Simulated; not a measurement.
Task: Coulomb parameter of the 4d shell of the palladium ion Pd+ in the model configuration [Kr] 4d8 5p1, as a second difference U = [E(n + 0.5) + E(n - 0.5) - 2 E(n)] / (0.5)^2 with all orbitals relaxed. "Bare": the charge of the atom changes with n. "Screened": the 5p shell takes up the change at fixed total charge, which measures U(4d,4d) + U(5p,5p) - 2 U(4d,5p). All-electron calculation, scalar-relativistic Kohn-Sham, r2SCAN, spin-unpolarised, spherical densities, finite nucleus; meta-GGA in the generalised Kohn-Sham scheme; Fermi nuclear charge, rms radius 4.5318 fm. Program: a radial shooting solver on a logarithmic mesh with Libxc functionals. Estimate both.

Result: U(bare) = 12.108 eV, U(screened by 5p) = 3.185 eV, against the Slater integral F0(4d,4d) = 17.900 eV with frozen orbitals.

Timing: 5 timed runs behind this took 0.08 s of wall time each, on one thread (processor not recorded).
